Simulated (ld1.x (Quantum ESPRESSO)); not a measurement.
# Building the TM potential for Cm (PBE, scalar-relativistic).

The input file (ld1.x (Quantum ESPRESSO) 7.5):

```
&input
   title='Cm', zed=96., rel=1, dft='PBE', iswitch=3,
   config='[Rn] 5f7 6d1 7s1.75 7p0',
   nld=4, rlderiv=2.40, eminld=-6.0, emaxld=5.0, deld=0.02
 /
 &inputp
   pseudotype=2, tm=.true., lloc=2,
   nlcc=.true., new_core_ps=.true., rcore=0.75,
   file_pseudopw='Cm.UPF', file_wfcaegen='ae.wfc', file_wfcncgen='nc.wfc', file_beta='beta', file_chi='chi'
 /
4
6S  1  0   2.00   0.00  2.10  2.10  0.0
6P  2  1   6.00   0.00  2.00  2.00  0.0
5F  4  3   7.00   0.00  1.65  1.65  0.0
6D  3  2   1.00   0.00  2.20  2.20  0.0
 &test
   configts(1)='5f7 6s2 6p6 6d1 7s1.75 7p0'
 /
```

Command:

```bash
ld1.x < Cm.in > Cm.out
```

The program printed (shortened: banner, matrices, multipoles, cross overlaps and the repeated all-electron block are left out):

```
Program LD1 v.7.5
     --------------------------- All-electron run ----------------------------

     Cm
     scalar relativistic calculation

     atomic number is 96.00
     dft =PBE   lsd =0 sic =0 latt =0  beta=0.20 tr2=1.0E-14
     Exchange-correlation= PBE
                           (   1   4   3   4   0   0   0)
     mesh =1295 r(mesh) = 100.54967 a.u. xmin = -7.00 dx = 0.01250
     1 Ry =  13.60569312 eV, c = 137.03599908

     n l     nl                  e(Ry)          e(Ha)          e(eV)
     1 0     1S 1( 2.00)     -9480.3948     -4740.1974   -128987.3426
     2 0     2S 1( 2.00)     -1802.3009      -901.1505    -24521.5535
     2 1     2P 1( 6.00)     -1471.8829      -735.9414    -20025.9864
     3 0     3S 1( 2.00)      -461.5474      -230.7737     -6279.6721
     3 1     3P 1( 6.00)      -370.8442      -185.4221     -5045.5926
     4 0     4S 1( 2.00)      -120.8194       -60.4097     -1643.8312
     4 1     4P 1( 6.00)       -91.2728       -45.6364     -1241.8304
     3 2     3D 1(10.00)      -297.7747      -148.8874     -4051.4318
     5 0     5S 1( 2.00)       -27.6215       -13.8107      -375.8091
     5 1     5P 1( 6.00)       -18.2995        -9.1498      -248.9780
     4 2     4D 1(10.00)       -63.4822       -31.7411      -863.7188
     6 0     6S 1( 2.00)        -4.2293        -2.1146       -57.5419
     5 2     5D 1(10.00)        -9.0057        -4.5029      -122.5294
     4 3     4F 1(14.00)       -34.6767       -17.3383      -471.8000
     6 1     6P 1( 6.00)        -2.0169        -1.0084       -27.4410
     5 3     5F 1( 7.00)        -0.6090        -0.3045        -8.2859
     6 2     6D 1( 1.00)        -0.2472        -0.1236        -3.3632
     7 0     7S 1( 1.75)        -0.4260        -0.2130        -5.7954
     7 1     7P 1( 0.00)        -0.1560        -0.0780        -2.1222

     final scf error:  4.3E-15 reached in  29 iterations

     Etot =  -62451.222882 Ry,  -31225.611441 Ha, -849692.173693 eV

     Ekin =   75031.751816 Ry,   37515.875908 Ha, 1020858.989694 eV
     Encl = -159516.629790 Ry,  -79758.314895 Ha,-2170334.312942 eV
     Eh   =   23053.585564 Ry,   11526.792782 Ha,  313660.010570 eV
     Exc  =   -1019.930472 Ry,    -509.965236 Ha,  -13876.861016 eV

     normalization and overlap integrals

     s(1S/1S) =  1.000000  <r> =   0.0128  <r2> =    0.0002  r(max) =   0.0075
     s(2S/2S) =  1.000000  <r> =   0.0536  <r2> =    0.0034  r(max) =   0.0450
     s(2P/2P) =  1.000000  <r> =   0.0506  <r2> =    0.0031  r(max) =   0.0392
     s(3S/3S) =  1.000000  <r> =   0.1385  <r2> =    0.0220  r(max) =   0.1285
     s(3P/3P) =  1.000000  <r> =   0.1439  <r2> =    0.0240  r(max) =   0.1318
     s(4S/4S) =  1.000000  <r> =   0.2986  <r2> =    0.1006  r(max) =   0.2860
     s(4P/4P) =  1.000000  <r> =   0.3237  <r2> =    0.1189  r(max) =   0.3082
     s(3D/3D) =  1.000000  <r> =   0.1312  <r2> =    0.0201  r(max) =   0.1079
     s(5S/5S) =  1.000000  <r> =   0.6128  <r2> =    0.4196  r(max) =   0.5831
     s(5P/5P) =  1.000000  <r> =   0.6923  <r2> =    0.5377  r(max) =   0.6526
     s(4D/4D) =  1.000000  <r> =   0.3351  <r2> =    0.1291  r(max) =   0.3082
     s(6S/6S) =  1.000000  <r> =   1.3434  <r2> =    2.0163  r(max) =   1.2345
     s(5D/5D) =  1.000000  <r> =   0.8043  <r2> =    0.7343  r(max) =   0.7303
     s(4F/4F) =  1.000000  <r> =   0.3275  <r2> =    0.1250  r(max) =   0.2653
     s(6P/6P) =  1.000000  <r> =   1.6813  <r2> =    3.1870  r(max) =   1.4891
     s(5F/5F) =  1.000000  <r> =   1.2294  <r2> =    1.8692  r(max) =   0.9145
     s(6D/6D) =  1.000000  <r> =   3.0817  <r2> =   11.4703  r(max) =   2.2214
     s(7S/7S) =  1.000000  <r> =   3.7468  <r2> =   15.8692  r(max) =   3.1920
     s(7P/7P) =  1.000000  <r> =   5.5687  <r2> =   35.3999  r(max) =   4.5867

     ------------------------ End of All-electron run ------------------------

     --------------------- Generating NC pseudopotential ---------------------

      Generating local pot.: lloc=2, matching radius rcloc =   2.2000

      Computing core charge for nlcc:

       r > 0.76 : true rho core
      Core charge pseudized with two Bessel functions
      Integrated core pseudo-charge :  30.62

      Wfc   6S  rcut= 2.087  Using Troullier-Martins method

      Wfc   6P  rcut= 1.985  Using Troullier-Martins method

      Wfc   5F  rcut= 1.666  Using Troullier-Martins method

     ------------------- End of pseudopotential generation -------------------

     Computing logarithmic derivative in   2.40951
     Computing logarithmic derivative in   2.40951
     Computing the partial wave expansion
     R is outside the sphere for l=    0 j= 0.00
     R is outside the sphere for l=    1 j= 0.00
       no projector for channel:   2
     R is outside the sphere for l=    3 j= 0.00

     ---------------------- Testing the pseudopotential ----------------------

     Cm
     scalar relativistic calculation

     atomic number is 96.00   valence charge is 18.00
     dft =PBE   lsd =0 sic =0 latt =0  beta=0.20 tr2=1.0E-14
     mesh =1295 r(mesh) = 100.54967 xmin = -7.00 dx = 0.01250

     n l     nl             e AE (Ry)        e PS (Ry)    De AE-PS (Ry)
     4 3     5F   1( 7.00)       -0.60900       -0.60900        0.00000
     1 0     6S   1( 2.00)       -4.22925       -4.22925       -0.00000
     2 1     6P   1( 6.00)       -2.01688       -2.01689        0.00001
     3 2     6D   1( 1.00)       -0.24719       -0.24718       -0.00000
     2 0     7S   1( 1.75)       -0.42595       -0.46841        0.04245  !
     3 1     7P   1( 0.00)       -0.15598       -0.15738        0.00140

     eps = 1.9E-15  iter = 16

     Etot =  -62451.222882 Ry,  -31225.611441 Ha, -849692.173693 eV
     Etotps =  -288.192143 Ry,    -144.096071 Ha,   -3921.053858 eV

     Ekin =     117.987405 Ry,      58.993702 Ha,    1605.300420 eV
     Encl =    -370.732488 Ry,    -185.366244 Ha,   -5044.072456 eV
     Ehrt =     172.142956 Ry,      86.071478 Ha,    2342.124232 eV
     Ecxc =    -122.613512 Ry,     -61.306756 Ha,   -1668.241819 eV
     (Ecc =     -93.974737 Ry,     -46.987368 Ha,   -1278.591431 eV)
     Epseu=     -84.976504 Ry,     -42.488252 Ha,   -1156.164235 eV

     ---------------------- End of pseudopotential test ----------------------
```

The potential misses its own reference levels by up to 0.6 eV. ld1.x takes every shell without a wave as core, so the model core holds the 7s electrons as well and exchange and correlation see them twice. This cancels in the reference configuration, but the file is broken for other ones, and its errors say nothing about a proper core correction.

Generation and configuration tests took about 2.1 s on one core of a shared server CPU.

Transferability test of the new file with ld1.x, input:

```
&input
   title='Cm', zed=96., rel=1, dft='PBE', iswitch=2,
   config='[Rn] 5f7 6d1 7s1.75 7p0'
 /
 &test
   file_pseudo='Cm.UPF', nconf=8,
   configts(1)='5f7 6s2 6p6 6d1 7s1.75 7p0',
   configts(2)='5f7 6s2 6p6 6d1 7s2 7p0',
   configts(3)='5f7 6s2 6p6 6d1 7s1 7p0',
   configts(4)='5f7 6s2 6p6 6d1 7s0 7p0',
   configts(5)='5f6 6s2 6p6 6d0 7s0 7p0',
   configts(6)='5f8 6s2 6p6 6d1 7s0 7p0',
   configts(7)='5f7 6s2 6p6 6d2 7s0 7p0',
   configts(8)='5f7 6s2 6p6 6d0 7s2 7p1'
 /
```

```bash
ld1.x < Cm.test.in > Cm.test.out
```

Pseudopotential blocks of its output, shortened (energy terms left out):

```
     ---------------------- Testing the pseudopotential ----------------------

     n l     nl             e AE (Ry)        e PS (Ry)    De AE-PS (Ry)
     4 3     5F   1( 7.00)       -0.60900       -0.60900        0.00000
     1 0     6S   1( 2.00)       -4.22925       -4.22925       -0.00000
     2 1     6P   1( 6.00)       -2.01688       -2.01689        0.00001
     3 2     6D   1( 1.00)       -0.24719       -0.24718       -0.00000
     2 0     7S   1( 1.75)       -0.42595       -0.46841        0.04245  !
     3 1     7P   1( 0.00)       -0.15598       -0.15738        0.00140

     eps = 2.0E-15  iter = 16

     Etot =  -62451.222882 Ry,  -31225.611441 Ha, -849692.173693 eV
     Etotps =  -288.192143 Ry,    -144.096072 Ha,   -3921.053859 eV

     ---------------------- End of pseudopotential test ----------------------

          ---------------------- Testing the pseudopotential ----------------------

     n l     nl             e AE (Ry)        e PS (Ry)    De AE-PS (Ry)
     4 3     5F   1( 7.00)       -0.49976       -0.49124       -0.00851  !
     1 0     6S   1( 2.00)       -4.11977       -4.11146       -0.00831  !
     2 1     6P   1( 6.00)       -1.90726       -1.90008       -0.00719  !
     3 2     6D   1( 1.00)       -0.14747       -0.14149       -0.00599  !
     2 0     7S   1( 2.00)       -0.33269       -0.36657        0.03388  !
     3 1     7P   1( 0.00)       -0.08176       -0.07833       -0.00343

     eps = 4.8E-15  iter = 16

     Etot =  -62451.317564 Ry,  -31225.658782 Ha, -849693.461907 eV
     Etotps =  -288.296410 Ry,    -144.148205 Ha,   -3922.472487 eV
     dEtot_ae =      -0.094682 Ry
     dEtot_ps =      -0.104267 Ry,   Delta E=       0.009585 Ry

     ---------------------- End of pseudopotential test ----------------------

          ---------------------- Testing the pseudopotential ----------------------

     n l     nl             e AE (Ry)        e PS (Ry)    De AE-PS (Ry)
     4 3     5F   1( 7.00)       -0.97118       -1.00037        0.02919  !
     1 0     6S   1( 2.00)       -4.59271       -4.62094        0.02823  !
     2 1     6P   1( 6.00)       -2.37968       -2.40377        0.02409  !
     3 2     6D   1( 1.00)       -0.57550       -0.59641        0.02092  !
     2 0     7S   1( 1.00)       -0.72665       -0.79944        0.07279  !
     3 1     7P   1( 0.00)       -0.40269       -0.42423        0.02155  !

     eps = 3.6E-15  iter = 14

     Etot =  -62450.792676 Ry,  -31225.396338 Ha, -849686.320443 eV
     Etotps =  -287.718841 Ry,    -143.859420 Ha,   -3914.614252 eV
     dEtot_ae =       0.430206 Ry
     dEtot_ps =       0.473302 Ry,   Delta E=      -0.043096 Ry

     ---------------------- End of pseudopotential test ----------------------

          ---------------------- Testing the pseudopotential ----------------------

     n l     nl             e AE (Ry)        e PS (Ry)    De AE-PS (Ry)
     4 3     5F   1( 7.00)       -1.51824       -1.59354        0.07530  !
     1 0     6S   1( 2.00)       -5.14254       -5.21454        0.07199  !
     2 1     6P   1( 6.00)       -2.92535       -2.98562        0.06027  !
     3 2     6D   1( 1.00)       -1.06752       -1.11924        0.05171  !
     2 0     7S   1( 0.00)       -1.16813       -1.28689        0.11876  !
     3 1     7P   1( 0.00)       -0.77348       -0.82899        0.05551  !

     eps = 1.5E-16  iter =  9

     Etot =  -62449.849555 Ry,  -31224.924777 Ha, -849673.488621 eV
     Etotps =  -286.679579 Ry,    -143.339789 Ha,   -3900.474373 eV
     dEtot_ae =       1.373327 Ry
     dEtot_ps =       1.512564 Ry,   Delta E=      -0.139237 Ry

     ---------------------- End of pseudopotential test ----------------------

          ---------------------- Testing the pseudopotential ----------------------

     n l     nl             e AE (Ry)        e PS (Ry)    De AE-PS (Ry)
     4 3     5F   1( 6.00)       -3.39073       -3.48106        0.09033  !
     1 0     6S   1( 2.00)       -6.97664       -7.07433        0.09769  !
     2 1     6P   1( 6.00)       -4.64840       -4.72127        0.07287  !
     3 2     6D   1( 0.00)       -2.51788       -2.58096        0.06308  !
     2 0     7S   1( 0.00)       -2.38381       -2.60858        0.22477  !
     3 1     7P   1( 0.00)       -1.79160       -1.90039        0.10879  !

     eps = 1.8E-16  iter =  9

     Etot =  -62445.653841 Ry,  -31222.826920 Ha, -849616.403025 eV
     Etotps =  -282.344429 Ry,    -141.172214 Ha,   -3841.491655 eV
     dEtot_ae =       5.569041 Ry
     dEtot_ps =       5.847714 Ry,   Delta E=      -0.278673 Ry

     ---------------------- End of pseudopotential test ----------------------

          ---------------------- Testing the pseudopotential ----------------------

     n l     nl             e AE (Ry)        e PS (Ry)    De AE-PS (Ry)
     4 3     5F   1( 8.00)       -0.62172       -0.67455        0.05282  !
     1 0     6S   1( 2.00)       -4.26423       -4.30987        0.04563  !
     2 1     6P   1( 6.00)       -2.11412       -2.16185        0.04773  !
     3 2     6D   1( 1.00)       -0.44176       -0.48273        0.04097  !
     2 0     7S   1( 0.00)       -0.63603       -0.71008        0.07405  !
     3 1     7P   1( 0.00)       -0.35347       -0.38649        0.03302  !

     eps = 2.0E-15  iter = 10

     Etot =  -62450.907260 Ry,  -31225.453630 Ha, -849687.879439 eV
     Etotps =  -287.798786 Ry,    -143.899393 Ha,   -3915.701969 eV
     dEtot_ae =       0.315622 Ry
     dEtot_ps =       0.393357 Ry,   Delta E=      -0.077735 Ry

     ---------------------- End of pseudopotential test ----------------------

          ---------------------- Testing the pseudopotential ----------------------

     n l     nl             e AE (Ry)        e PS (Ry)    De AE-PS (Ry)
     4 3     5F   1( 7.00)       -0.88214       -0.94762        0.06548  !
     1 0     6S   1( 2.00)       -4.49981       -4.56320        0.06339  !
     2 1     6P   1( 6.00)       -2.29442       -2.34343        0.04901  !
     3 2     6D   1( 2.00)       -0.51963       -0.55687        0.03724  !
     2 0     7S   1( 0.00)       -0.68539       -0.77181        0.08641  !
     3 1     7P   1( 0.00)       -0.37819       -0.41024        0.03205  !

     eps = 8.2E-16  iter = 12

     Etot =  -62450.634297 Ry,  -31225.317149 Ha, -849684.165587 eV
     Etotps =  -287.509681 Ry,    -143.754840 Ha,   -3911.768483 eV
     dEtot_ae =       0.588585 Ry
     dEtot_ps =       0.682463 Ry,   Delta E=      -0.093878 Ry

     ---------------------- End of pseudopotential test ----------------------

          ---------------------- Testing the pseudopotential ----------------------

     n l     nl             e AE (Ry)        e PS (Ry)    De AE-PS (Ry)
     4 3     5F   1( 7.00)       -0.69333       -0.67597       -0.01736  !
     1 0     6S   1( 2.00)       -4.31887       -4.30169       -0.01718  !
     2 1     6P   1( 6.00)       -2.09690       -2.08632       -0.01058  !
     3 2     6D   1( 0.00)       -0.27773       -0.27161       -0.00611  !
     2 0     7S   1( 2.00)       -0.43213       -0.47253        0.04040  !
     3 1     7P   1( 1.00)       -0.14302       -0.13655       -0.00647  !

     eps = 7.7E-15  iter = 16

     Etot =  -62451.218355 Ry,  -31225.609178 Ha, -849692.112097 eV
     Etotps =  -288.198552 Ry,    -144.099276 Ha,   -3921.141061 eV
     dEtot_ae =       0.004527 Ry
     dEtot_ps =      -0.006409 Ry,   Delta E=       0.010937 Ry

     ---------------------- End of pseudopotential test ----------------------
```
